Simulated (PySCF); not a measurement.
# AcP: f occupation and spin

Unrestricted PBE0; Ac ANO-RCC-VDZP, P ANO-RCC-VDZP; spin-free X2C with a Gaussian nucleus (PySCF 2.14). The search starts from ions with several 5f fillings and holds each by maximum overlap.

The lowest solution has 2Ms+1 = 1, about 0.1 5f electrons, near 2.53 Å.

The lowest solution of each spin and filling, followed along the bond (rough minima from three points):

```csv
2Ms+1,5f population,⟨S²⟩ at the start,R at minimum (Å),Te (eV)
1,0.11,0.00,2.53,0.00
3,0.11,2.01,2.67,0.21
5,0.11,6.01,2.80,1.79
```

Solutions at the starting distance of 2.539 Å, counted from the lowest; the search is not exhaustive:

```tsv
2Ms+1	5f population	E (eV)	⟨S²⟩	⟨Lz²⟩	μ (D)
1	0.11	0.00	0.00	0.0	-7.56
3	0.11	0.31	2.01	1.1	-6.18
1	0.11	0.35	1.01	1.0	-6.23
3	0.12	0.39	2.01	0.0	-6.48
3	0.11	1.36	2.01	5.0	-6.99
5	0.11	2.09	6.01	5.0	-3.37
5	0.13	2.49	6.01	2.0	-1.02
5	0.13	2.64	6.01	2.1	-0.92
```

Partly filled real f orbitals mix terms, so no term symbols are given. A positive dipole means Ac(−)P(+).

Spin–orbit coupling is left out, which matters for elements this heavy, above all for dissociation energies. Counting both spins, an empty level lies below a filled one in some of these solutions, because spin and occupation are held.

A run of the PySCF calculation behind this (2 atoms in its input) took 6.6 min of wall time on 2 threads of Arm Neoverse V1. The host was shared, so the time is rough.
